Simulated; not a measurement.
Pm55+, 6 electrons, occupied as 1s1 2s2 2p2 3s1 (not the ground configuration).

Method: Dirac Kohn-Sham, BLYP, spin-unpolarised, spherical densities, point nucleus; open shells are shared between the two j in proportion to 2j + 1; computed with a radial shooting solver on a logarithmic mesh with Libxc functionals.

Energy parts (Ry):
total: -7982.3971
kinetic: 8868.3601
electron-nucleus: -17134.8391
Hartree: 381.9725
exchange-correlation: -97.8907

Orbitals (lengths in bohr, moments of r in powers of bohr; <r^-3> diverges for s and p1/2):
[
 {"orbital": "1s1/2", "occ.": "1", "eigenvalue (Ry)": "-3762.507", "<r^-3>": "-", "small-component weight": "5.20e-02"},
 {"orbital": "2s1/2", "occ.": "2", "eigenvalue (Ry)": "-893.7124", "<r^-3>": "-", "small-component weight": "1.25e-02"},
 {"orbital": "2p1/2", "occ.": "0.666667", "eigenvalue (Ry)": "-881.5392", "<r^-3>": "-", "small-component weight": "1.25e-02"},
 {"orbital": "2p3/2", "occ.": "1.33333", "eigenvalue (Ry)": "-833.4178", "<r^-3>": "9724", "small-component weight": "1.18e-02"},
 {"orbital": "3s1/2", "occ.": "1", "eigenvalue (Ry)": "-378.5931", "<r^-3>": "-", "small-component weight": "5.21e-03"},
 {"orbital": "3p1/2", "occ.": "0", "eigenvalue (Ry)": "-373.9974", "<r^-3>": "-", "small-component weight": "5.18e-03"},
 {"orbital": "3p3/2", "occ.": "0", "eigenvalue (Ry)": "-360.4584", "<r^-3>": "2843", "small-component weight": "4.99e-03"},
 {"orbital": "3d3/2", "occ.": "0", "eigenvalue (Ry)": "-354.4197", "<r^-3>": "543.7", "small-component weight": "4.92e-03"},
 {"orbital": "3d5/2", "occ.": "0", "eigenvalue (Ry)": "-350.6777", "<r^-3>": "484.5", "small-component weight": "4.86e-03"},
 {"orbital": "4s1/2", "occ.": "0", "eigenvalue (Ry)": "-208.4378", "<r^-3>": "-", "small-component weight": "2.74e-03"},
 {"orbital": "4f5/2", "occ.": "0", "eigenvalue (Ry)": "-194.2646", "<r^-3>": "68.42", "small-component weight": "2.60e-03"},
 {"orbital": "4f7/2", "occ.": "0", "eigenvalue (Ry)": "-193.5694", "<r^-3>": "66.30", "small-component weight": "2.59e-03"}
]

The highest occupied level is 3s1/2 at -5151.0 eV. The density falls to 0.001 e/bohr^3 at r = 0.58 bohr. Summed over all electrons, <r^2> = 0.09216 bohr^2, which gives a Langevin (diamagnetic) susceptibility term of -0.073 x 10^-6 cm^3/mol.

Run on one thread of a shared host, so times are rough (Arm Neoverse V2): 0.06 s of CPU time, 0.06 s wall, 13 iterations on 2476 mesh points.
